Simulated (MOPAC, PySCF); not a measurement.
Members of the series B-XY, Y = fluoro; each row names its spin state. Isolated molecules, 0 K electronic values unless said otherwise. One relaxed conformer stands for each flexible species; it need not be the lowest. Strings in code marks are SMILES.

Quantity: adiabatic spin-state energy, in kJ/mol. Semi-empirical values (MOPAC) are differences of heats of formation. Levels without diffuse functions put anions too high.

Level 1: B3LYP/3-21G // B3LYP-D3(BJ)/def2-SVPD (PySCF)
Level 2: B3LYP/6-31G* // B3LYP-D3(BJ)/def2-SVPD (PySCF)
Level 3: PBE/6-31G* // B3LYP-D3(BJ)/def2-SVPD (PySCF)
Level 4: PM7 // B3LYP-D3(BJ)/def2-SVPD (MOPAC)

| species | level 1 | level 2 | level 3 | level 4 |
|---|---|---|---|---|
| `[BH-]F`: multiplicity 3 minus multiplicity 1 | 61.7 | … | 48.9 | 97.0 |
| `F[B-][SiH3]`: multiplicity 3 minus multiplicity 1 | 35.48 | 21.23 | 12.08 | … |
| `C=C[B-]F`: multiplicity 3 minus multiplicity 1 | -18.77 | -19.67 | … | 56.4 |

Complete the blanks.


- `[BH-]F`: multiplicity 3 minus multiplicity 1, level 2: 65.2
- `F[B-][SiH3]`: multiplicity 3 minus multiplicity 1, level 4: 57.7
- `C=C[B-]F`: multiplicity 3 minus multiplicity 1, level 3: -26.05
